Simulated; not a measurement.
Values are calculated unless marked as measured or tabulated.
Ionisation of the curium ion Cm5+, [Rn] 5f5, to Cm6+, [Rn] 5f4, under several functionals. Dirac Kohn-Sham, spin-unpolarised, spherical densities, finite nucleus; open shells are shared between the two j in proportion to 2j + 1; a radial shooting solver on a logarithmic mesh with Libxc functionals.

functional,E(Cm5+) (hartree),Exc (hartree),IE (eV),-e(HOMO) (eV),<r> HOMO (bohr),IE error (eV)
PBE,-31334.5420,-516.0040,71.272,61.766,1.117,+2.172
OLYP,-31344.4081,-526.1336,71.774,62.215,1.112,+2.674
exchange-only PBE,-31328.6997,-510.1124,69.729,60.255,1.120,+0.629
BLYP,-31335.9296,-517.3917,70.989,61.493,1.119,+1.889
BP86,-31337.5431,-519.0329,71.361,61.854,1.117,+2.261
"LDA (Slater exchange, Perdew-Wang correlation)",-31319.1318,-500.4631,71.533,62.021,1.117,+2.433
RPBE,-31335.3485,-516.8193,71.231,61.723,1.117,+2.131
revPBE,-31335.1246,-516.5941,71.229,61.720,1.117,+2.129
SOGGA,-31326.3181,-507.7119,71.215,61.707,1.117,+2.115

NIST Atomic Spectra Database: 69 eV (theoretical). Closest: exchange-only PBE. The Delta-SCF values span 2.05 eV, the total energies 25.28 hartree. The highest occupied level is 5f7/2. Spin polarisation and multiplet splitting are left out, so open shells lie too high by an amount that depends on their filling. Sharing an open shell by 2j + 1 raises it above the true ground level by a part of the spin-orbit splitting, which enters the differences from NIST.

Beside tabulated values, note that spin-unpolarised runs miss the spin-polarisation part of the exchange energy of open shells.

Run times: 18 timed runs behind this needed 0.2 to 0.21 s of wall time each (median 0.21 s), on one thread (processor not recorded).
